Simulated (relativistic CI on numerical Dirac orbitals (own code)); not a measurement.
# Rn LIII: computed level list

Computed by Dirac-Coulomb-Breit CI, orbitals from a KLI potential per configuration, QED by a radiative potential, unscaled Slater integrals (own radial code, finite nucleus).

Configurations in the expansion (outside the closed core [Ar] 3d10): 4s²4p⁴, 4s4p⁵, 4s²4p³4d, 4p⁶, 4s²4p³4f, 4s4p⁴4d, 4s4p⁴4f, 4p⁵4d, 4s²4p²4d4f, 4s4p³4d², 4p⁵4f, 4p⁴4d², 4p³4d³, 4p³4d²4f. Double excitations out of closed p, d and f shells are left out; levels of such configurations are missing from the list, as are those of other unlisted configurations, and high levels can miss mixing partners.

The lowest level is 4s²4p⁴ ³P2, with 68 % of that term; Hund's rules for 4s²4p⁴ give ³P with J = 2, in agreement.

```csv
No.,Configuration,Term,J,E (10³ cm⁻¹),%,jj configuration (%)
1,4s²4p⁴,³P,2,0.0,68,4p3/2^2 (100)
2,4s²4p⁴,¹S,0,101.7,64,4p3/2^2 (100)
3,4p³(2P°)4d,³D°,2,1574.4,32,4p3/2 4d3/2 (99)
4,4p³(2P°)4d,³P°,0,1603.5,62,4p3/2 4d3/2 (99)
5,4p³(2P°)4d,³D°,1,1612.2,33,4p3/2 4d3/2 (98)
6,4p³(2P°)4d,³F°,3,1616.4,28,4p3/2 4d3/2 (97)
7,4s²4p⁴,³P,1,1690.4,99,4p1/2 4p3/2^3 (99)
8,4s²4p⁴,¹D,2,1735.6,68,4p1/2 4p3/2^3 (99)
9,4p³(2P°)4d,³F°,4,1949.4,50,4p3/2 4d5/2 (99)
10,4p³(2D°)4d,³D°,2,1987.0,34,4p3/2 4d5/2 (97)
11,4p³(2P°)4d,³D°,3,2100.5,41,4p3/2 4d5/2 (96)
12,4p³(4S°)4d,³D°,1,2137.3,35,4p3/2 4d5/2 (97)
13,4s4p⁵,³P°,2,2770.2,91,4s 4p3/2^3 (91)
14,4s4p⁵,¹P°,1,2899.7,51,4s 4p3/2^3 (85)
15,4p³(2D°)4d,³F°,2,3214.2,44,4p1/2 4p3/2^2 4d3/2 (98)
16,4p³(2D°)4d,³D°,1,3214.5,45,4p1/2 4p3/2^2 4d3/2 (97)
17,4p³(4S°)4d,⁵D°,0,3219.8,53,4p1/2 4p3/2^2 4d3/2 (97)
18,4p³(2D°)4d,³G°,3,3254.4,33,4p1/2 4p3/2^2 4d3/2 (97)
19,4p³(2D°)4d,³G°,4,3295.7,50,4p1/2 4p3/2^2 4d3/2 (99)
20,4p³(2P°)4d,³F°,2,3361.2,67,4p1/2 4p3/2^2 4d3/2 (97)
21,4p³(2D°)4d,³D°,3,3447.8,43,4p1/2 4p3/2^2 4d3/2 (95)
22,4p³(2D°)4d,³P°,2,3462.6,34,4p1/2 4p3/2^2 4d3/2 (92)
23,4s²4p⁴,³P,0,3465.9,63,4p3/2^4 (99)
24,4p³(2D°)4d,³S°,1,3478.0,37,4p1/2 4p3/2^2 4d3/2 (90)
25,4p³(2P°)4d,³D°,1,3559.5,44,4p1/2 4p3/2^2 4d3/2 (92)
26,4p³(2D°)4d,³D°,3,3570.3,53,4p1/2 4p3/2^2 4d5/2 (98)
27,4p³(4S°)4d,⁵D°,4,3574.0,52,4p1/2 4p3/2^2 4d5/2 (99)
28,4p³(2D°)4d,³F°,4,3632.9,70,4p1/2 4p3/2^2 4d5/2 (99)
29,4p³(4S°)4d,³D°,1,3650.4,42,4p1/2 4p3/2^2 4d5/2 (93)
30,4p³(2D°)4d,³G°,5,3651.7,99,4p1/2 4p3/2^2 4d5/2 (99)
31,4p³(2D°)4d,¹S°,0,3655.0,51,4p1/2 4p3/2^2 4d5/2 (96)
32,4p³(2P°)4d,³D°,2,3732.2,44,4p1/2 4p3/2^2 4d5/2 (99)
33,4p³(2P°)4d,¹F°,3,3768.0,37,4p1/2 4p3/2^2 4d5/2 (99)
34,4p³(2D°)4f,³G,3,3808.4,31,4p3/2 4f5/2 (96)
35,4p³(4S°)4d,³D°,2,3814.1,42,4p1/2 4p3/2^2 4d5/2 (96)
36,4p³(2D°)4d,³S°,1,3826.2,37,4p1/2 4p3/2^2 4d5/2 (94)
37,4p³(2P°)4f,³F,2,3849.8,38,4p3/2 4f5/2 (96)
38,4p³(2D°)4d,¹F°,3,3865.8,44,4p1/2 4p3/2^2 4d5/2 (94)
39,4p³(2P°)4f,³G,4,3866.3,29,4p3/2 4f5/2 (82)
40,4p³(2P°)4f,³D,1,3872.5,55,4p3/2 4f5/2 (96)
41,4p³(2D°)4d,³P°,2,3885.1,42,4p1/2 4p3/2^2 4d5/2 (94)
42,4p³(2P°)4f,³D,3,3961.9,33,4p3/2 4f7/2 (97)
43,4p³(2P°)4f,³G,5,3966.0,50,4p3/2 4f7/2 (99)
44,4p³(2P°)4f,³F,4,4001.4,43,4p3/2 4f7/2 (82)
45,4p³(2P°)4f,¹D,2,4048.5,27,4p3/2 4f7/2 (97)
46,4s4p⁴(3P)<4P>4d,⁵D,2,4313.3,36,4s 4p3/2^2 4d3/2 (98)
47,4s4p⁴(3P)<4P>4d,⁵P,1,4330.5,43,4s 4p3/2^2 4d3/2 (99)
48,4s4p⁴(3P)<4P>4d,⁵D,3,4346.5,38,4s 4p3/2^2 4d3/2 (92)
49,4s4p⁴(3P)<4P>4d,³F,4,4393.7,34,4s 4p3/2^2 4d3/2 (93)
50,4s4p⁵,³P°,0,4484.0,87,4s 4p1/2 4p3/2^4 (87)
51,4s4p⁴(1S)<2S>4d,³D,1,4496.5,71,4s 4p3/2^2 4d3/2 (96)
52,4s4p⁴(3P)<2P>4d,³P,0,4529.5,74,4s 4p3/2^2 4d3/2 (83)
53,4s4p⁴(1S)<2S>4d,³D,2,4557.8,48,4s 4p3/2^2 4d3/2 (93)
54,4s4p⁴(1D)<2D>4d,³G,3,4579.4,31,4s 4p3/2^2 4d3/2 (94)
55,4s4p⁴(3P)<2P>4d,³D,2,4580.4,30,4s 4p3/2^2 4d3/2 (95)
56,4s4p⁴(1S)<2S>4d,³D,1,4588.5,39,4s 4p3/2^2 4d3/2 (96)
57,4s4p⁵,³P°,1,4597.5,53,4s 4p1/2 4p3/2^4 (89)
58,4s4p⁴(3P)<4P>4d,⁵F,5,4666.9,70,4s 4p3/2^2 4d5/2 (97)
59,4s4p⁴(3P)<4P>4d,³F,4,4674.0,49,4s 4p3/2^2 4d5/2 (96)
60,4s4p⁴(3P)<4P>4d,³P,0,4804.3,65,4s 4p3/2^2 4d5/2 (82)
61,4s4p⁴(3P)<4P>4d,³P,1,4817.6,45,4s 4p3/2^2 4d5/2 (97)
62,4s4p⁴(3P)<4P>4d,³D,3,4845.6,42,4s 4p3/2^2 4d5/2 (95)
63,4s4p⁴(1S)<2S>4d,³D,3,4898.9,47,4s 4p3/2^2 4d5/2 (97)
64,4s4p⁴(3P)<4P>4d,³P,2,4923.4,31,4s 4p3/2^2 4d5/2 (94)
65,4s4p⁴(3P)<2P>4d,³F,4,4929.6,54,4s 4p3/2^2 4d5/2 (97)
66,4s4p⁴(1S)<2S>4d,¹D,2,4989.7,38,4s 4p3/2^2 4d5/2 (97)
67,4s4p⁴(3P)<2P>4d,³D,3,4994.6,55,4s 4p3/2^2 4d5/2 (91)
68,4s4p⁴(3P)<2P>4d,³P,1,5044.2,35,4s 4p3/2^2 4d5/2 (94)
69,4s4p⁴(1D)<2D>4d,³D,2,5105.5,28,4s 4p3/2^2 4d5/2 (93)
70,4p³(2P°)4d,³P°,0,5106.7,66,4p3/2^3 4d3/2 (88)
```

Energies count from the lowest computed level; ° marks odd parity. Percentages are summed over parent terms; the parents shown are those of the largest component, closed shells are left out there, and <> holds an intermediate term. Filled j subshells are mostly left out of the jj labels.

The mean weight of the leading LS term, summed over parents, in these 70 levels is 49 %, and that of the leading jj configuration (from the same eigenvectors) 95 %, so jj coupling describes them better and the LS labels are nominal.

At this charge energies of transitions that change n are usually good to better than 1 %, and those within a shell (Δn = 0) to a few per cent.

LS names give the leading component of a level, which can be under half, so a name can repeat, a term be missing and a line seem to break the LS rules.

Timing: the run behind this took 3.8 s on one thread of Intel Xeon Platinum 8375C (Ice Lake). The host was shared with other jobs, which can slow a run.
